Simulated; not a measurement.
PBE against B3LYP (VWN5) for digermane (SMILES [GeH3][GeH3]), multiplicity 1. Each level is taken at its own relaxed geometries (where no basis is named, def2-TZVP; correlated levels with the program's default frozen cores; DFT functionals carry a dispersion term only where D3 is named).

The structure compared is the lowest at B3LYP (VWN5) among those that both levels reach and that pass the checks made (modes over 15 cm⁻¹, clear bonding, no singlet with degenerate open orbitals and, where defined, T1 under 0.022 for singlets or 0.03 for open shells and <S²> within 0.1 of the pure value). Its geometry at B3LYP (VWN5):

```xyz
8

Ge    -1.2106     0.1022    -0.1207
Ge     1.2106    -0.1022     0.1207
H     -1.7351    -0.9029    -1.1630
H     -1.5884     1.5226    -0.5806
H     -1.9117    -0.1776     1.2217
H      1.5882    -1.5221     0.5825
H      1.7354     0.9042     1.1616
H      1.9115     0.1757    -1.2222
```
Charge 0, spin multiplicity 1.

```
quantity                                 PBE  B3LYP (VWN5)    MP2  PBE − B3LYP (VWN5)
-------------------------------------  -----  ------------  -----  ------------------
mean Ge–Ge bond (Å)                    2.435         2.442  2.403              -0.007
mean Ge–H bond (Å)                     1.548         1.540  1.528              +0.007
highest mode (cm⁻¹)                     2094          2134   2229                 -40
harmonic zero-point energy (kcal/mol)  27.96         28.72  29.96               -0.76
```

The ab initio and DFT runs are restricted. MP2 started from a stationary point reached with B3LYP (VWN5)/def2-TZVP. Only some starts were tried; other isomers or loose complexes may lie lower. Modes are matched by rank, not by symmetry. 

B3LYP (VWN5) is itself an approximate functional, so these are differences between two approximations. Differences are taken before rounding.
Bonds are judged by distance (1.2 times the sum of covalent radii, 1.32 for bridging hydrogen, 1.5 where pieces are held stiffly; atoms across a flat four-ring of two O, N, S or halogen bridges, and doubly bridged s-block atoms, are not joined).
